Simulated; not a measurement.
Task: Predict a relaxed structure of Cu(CO)F (CuCOF), charge 0, singlet, at B3LYP-D4/def2-TZVP.

Result: 
```csv
atom,x (Å),y (Å),z (Å)
Cu1,-0.069,-0.294,-0.673
C2,0.098,0.418,0.960
O3,0.205,0.868,1.988
F4,-0.234,-0.992,-2.275
```
Point group C∞v (tolerance 0.1 Å). The metal has 2 neighbours: C 1.79 Å, F 1.76 Å. This is one stationary point.

The relaxation made no stability test and no search for a lower SCF solution.

Timing: the B3LYP-D4/def2-TZVP relaxation behind this (4 atoms in its input) took 6 s of wall time on 4 threads of Intel Xeon Platinum 8259CL. The host was shared, so the time is rough. The program was a development build.
